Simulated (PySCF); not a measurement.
Isomers of C5H7NOSi, mass 125.030 u with the commonest isotopes. Computed with PySCF, PBE0-D3(BJ)/def2-SVP geometry optimisation, gas phase. One conformer each, none proved a minimum here; rigid rotors.

Task: Order these by radius of gyration √(Σ m r²/M), smallest first.
A. `[SiH3:1][O:2][c:3]1[cH:4][cH:5][cH:6][cH:7][n:8]1` with Si1–O2–C3–C4 180°
B. `[SiH3:1][O:2][c:3]1[cH:4][cH:5][n:6][cH:7][cH:8]1` with Si1–O2–C3–C4 178°
C. `[O:1]=[C:2]=[N:3][SiH:4]1[CH2:5][CH:6]=[CH:7][CH2:8]1` with N3–Si4–C5–C6 106°, Si4–C5–C6–C7 7°, C6–C7–C8–Si4 -7°, N3–Si4–C8–C7 -106° (1-isocyanato-1-silacyclopent-3-ene)

Result: A (2.080 Å), B (2.169 Å), C (2.214 Å).

Task: Order these by rotational constant C, smallest first.
A. `[O:1]=[C:2]=[N:3][SiH:4]1[CH2:5][CH:6]=[CH:7][CH2:8]1` with N3–Si4–C5–C6 106°, Si4–C5–C6–C7 7°, C6–C7–C8–Si4 -7°, N3–Si4–C8–C7 -106°
B. `[SiH3:1][O:2][c:3]1[cH:4][cH:5][n:6][cH:7][cH:8]1` with Si1–O2–C3–C4 178°
C. `[SiH3:1][O:2][c:3]1[cH:4][cH:5][cH:6][cH:7][n:8]1` with Si1–O2–C3–C4 180°

Result: B (863.3 MHz), A (912.1 MHz), C (939.4 MHz).

Task: Order these by rotational constant B, smallest first.
A. `[SiH3:1][O:2][c:3]1[cH:4][cH:5][cH:6][cH:7][n:8]1` with Si1–O2–C3–C4 180°
B. `[O:1]=[CH:2][NH:3][C:4]1=[CH:5][SiH2:6][CH:7]=[CH:8]1` with O1–C2–N3–C4 0°, C2–N3–C4–C5 1°
C. `[O:1]=[C:2]=[N:3][SiH:4]1[CH2:5][CH:6]=[CH:7][CH2:8]1` with N3–Si4–C5–C6 106°, Si4–C5–C6–C7 7°, C6–C7–C8–Si4 -7°, N3–Si4–C8–C7 -106° (1-isocyanato-1-silacyclopent-3-ene)
D. `[SiH3:1][O:2][c:3]1[cH:4][cH:5][n:6][cH:7][cH:8]1` with Si1–O2–C3–C4 178°

Result: C (945.5 MHz), D (1027 MHz), B (1092 MHz), A (1151 MHz).

| SMILES | point group | Ia (u·Å²) | Ib (u·Å²) | Ic (u·Å²) | κ | μa (D) | μb (D) | μc (D) |
| --- | --- | --- | --- | --- | --- | --- | --- | --- |
| O=C=N[SiH]1CC=CC1 | Cs | 137.62 | 534.49 | 554.06 | -0.98 | 2.47 | 0.00 | 0.61 |
| [SiH3]Oc1ccncc1 | – | 99.19 | 492.22 | 585.41 | -0.92 | 2.71 | 0.22 | 0.01 |
| [SiH3]Oc1ccccn1 | Cs | 105.08 | 439.05 | 538.00 | -0.89 | 1.81 | 0.01 | 0.01 |
| O=CNC1=C[SiH2]C=C1 | Cs | 122.68 | 462.71 | 579.48 | -0.86 | 0.29 | 3.84 | 0.02 |

Time and hardware: 4 timed runs behind this (PBE0-D3(BJ)/def2-SVP geometry optimisation; inputs of 15 atoms) needed 55 s to 3.2 min of wall time each, on one thread of Arm Neoverse N1 (where recorded). Some hosts were shared, so the times are rough.
